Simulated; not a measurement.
Start from `O[CH2][Al]([F])[Cl]` and change one atom or group to get `[F][Al]([SH])[Cl]`.

PBE0-D4/def2-TZVP geometries, multiplicity 1. Each molecule was computed in one conformer, which needn't be the lowest.

```
                                                                                  property  `O[CH2][Al]([F])[Cl]`
                                        size of the dipole moment (ωB97M-V/def2-TZVPP) / D                   1.12
ideal-gas entropy at 298 K and 1 bar (rigid rotor, harmonic PBE0-D4/def2-TZVP) / J/(mol·K)                    358
                                          size of the dipole moment (B3LYP/def2-TZVPP) / D                   1.14
                                            zero-point energy (PBE0-D4/def2-TZVP) / kJ/mol                  119.5
                                                        HOMO energy (PBE0/def2-TZVPP) / eV                  -7.70
                                                     HOMO–LUMO gap (B3LYP/def2-TZVPP) / eV                   6.40
```

(1) What does the change do to each property? (Best estimate.)

## Answers

(1) The program gave:
```tsv
property	`[F][Al]([SH])[Cl]`	shift
size of the dipole moment (ωB97M-V/def2-TZVPP) / D	1.34	0.22
ideal-gas entropy at 298 K and 1 bar (rigid rotor, harmonic PBE0-D4/def2-TZVP) / J/(mol·K)	327	-31
size of the dipole moment (B3LYP/def2-TZVPP) / D	1.39	0.25
zero-point energy (PBE0-D4/def2-TZVP) / kJ/mol	36.5	-83.0
HOMO energy (PBE0/def2-TZVPP) / eV	-8.31	-0.61
HOMO–LUMO gap (B3LYP/def2-TZVPP) / eV	6.71	0.31
```

With PBE0 the HOMO falls by 0.61 eV and the LUMO falls by 0.24 eV, so the gap widens by about 0.37 eV. PBE moves the HOMO by -0.88 eV and ωB97M-V by -0.47 eV. The zero-point energy changes by -83.0 kJ/mol with -9 modes. Dipoles are sizes alone; their direction can turn. Modes under 60 cm⁻¹, often nearly free rotors, make the harmonic entropy too high.

B3LYP here is the variant with VWN-RPA as its local correlation; programs differ in this.

Positive LUMOs are unbound, so they and the gaps depend on the basis.

Wall times of runs on species here (5 to 8 atoms): PBE0-D4/def2-TZVPP single point (2 runs), 2.7 to 4.7 s each; B97M-V/def2-TZVPP single point (2 runs), 8 to 14 s each; wB97M-V/def2-TZVPP single point (2 runs), 11 to 19 s each; PBE0-D4/def2-TZVP relaxation (2 runs), 22 to 80 s each; PBE0-D4/def2-TZVP vibrational analysis (2 runs), 66 s to 2.9 min each. They ran on 2 threads of Arm Neoverse V1 (where recorded). Some hosts were shared, so the times are rough. The program was a development build.
